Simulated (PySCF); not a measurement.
Members of one series of related molecules.

All values: PBE0/pcSseg-1 (PySCF) at GFN2-xTB geometries, gas phase, one conformer each.

(1) Rank by LUMO energy, highest first.
A. `CCC[P@](C)(=O)C(F)(F)F`
B. `CCC[P@](C)(=S)C(F)(F)F`
C. `CCCP(C)C(F)(F)F`

(2) Rank by the highest Hirshfeld charge on any atom, highest value first.
A. `CCCP(C)C(F)(F)F`
B. `C(F)(F)([P@](C)(CCC)=S)F`
C. `CCC[P@@](C)(=N)C(F)(F)F`
D. `CCC[P@](C)(=O)C(F)(F)F`

(3) Rank by dipole moment, highest first.
A. `[CH3:1][CH2:2][CH2:3][P:4]([CH3:5])[C:6]([F:7])([F:8])[F:9]` with C1–C2–C3–P4 58°, C2–C3–P4–C5 171°
B. `[CH3:1][CH2:2][CH2:3][P@@:4]([CH3:5])(=[NH:6])[C:7]([F:8])([F:9])[F:10]` with C1–C2–C3–P4 172°, C2–C3–P4–C5 178°
C. `[CH3:1][CH2:2][CH2:3][P@:4]([CH3:5])(=[S:6])[C:7]([F:8])([F:9])[F:10]` with C1–C2–C3–P4 -176°, C2–C3–P4–C5 180°

Results:

(1) A (0.96 eV), B (0.63 eV), C (0.48 eV).

(2) D (+0.418 e), C (+0.382 e), B (+0.323 e), A (+0.210 e).

(3) C (4.12 D), B (2.91 D), A (2.50 D).

All values together:

```tsv
SMILES	change	formula	μ (D)	HOMO (eV)	LUMO (eV)	lowest IAO charge (e)	highest IAO charge (e)	lowest Hirshfeld charge (e)	highest Hirshfeld charge (e)
CCCP(C)C(F)(F)F	parent	C5H10F3P	2.50	-7.37	0.48	-0.612 (C)	+0.621 (C)	-0.168 (C)	+0.210 (C)
CCC[P@](C)(=S)C(F)(F)F	phosphine turned into its sulfide	C5H10F3PS	4.12	-6.95	0.63	-0.657 (C)	+1.037 (P)	-0.289 (S)	+0.323 (P)
CCC[P@@](C)(=N)C(F)(F)F	phosphine turned into its imine (P=NH)	C5H11F3NP	2.91	-6.92	1.03	-0.972 (N)	+1.318 (P)	-0.390 (N)	+0.382 (P)
CCC[P@](C)(=O)C(F)(F)F	phosphine turned into its oxide	C5H10F3OP	4.06	-8.21	0.96	-0.901 (O)	+1.494 (P)	-0.386 (O)	+0.418 (P)
```

Conformers: `[CH3:1][CH2:2][CH2:3][P:4]([CH3:5])[C:6]([F:7])([F:8])[F:9]` with C1–C2–C3–P4 58°, C2–C3–P4–C5 171°; `[CH3:1][CH2:2][CH2:3][P@:4]([CH3:5])(=[S:6])[C:7]([F:8])([F:9])[F:10]` with C1–C2–C3–P4 -176°, C2–C3–P4–C5 180°; `[CH3:1][CH2:2][CH2:3][P@@:4]([CH3:5])(=[NH:6])[C:7]([F:8])([F:9])[F:10]` with C1–C2–C3–P4 172°, C2–C3–P4–C5 178°; `[CH3:1][CH2:2][CH2:3][P@:4]([CH3:5])(=[O:6])[C:7]([F:8])([F:9])[F:10]` with C1–C2–C3–P4 -173°, C2–C3–P4–C5 175°.

Task: Give the shifts from the parent, `CCCP(C)C(F)(F)F`.

Result: 
| SMILES | change in μ (D) | change in HOMO (eV) | change in LUMO (eV) |
| --- | --- | --- | --- |
| CCC[P@](C)(=S)C(F)(F)F | +1.62 | +0.42 | +0.15 |
| CCC[P@@](C)(=N)C(F)(F)F | +0.41 | +0.45 | +0.55 |
| CCC[P@](C)(=O)C(F)(F)F | +1.56 | -0.84 | +0.48 |

Run times: 4 timed runs behind this (PBE0/pcSseg-1 NMR shielding; inputs of 19 to 21 atoms) needed 34 s to 3.3 min of wall time each, on one thread of Arm Neoverse N1 or Arm Neoverse V1 (where recorded). Some hosts were shared with other jobs.
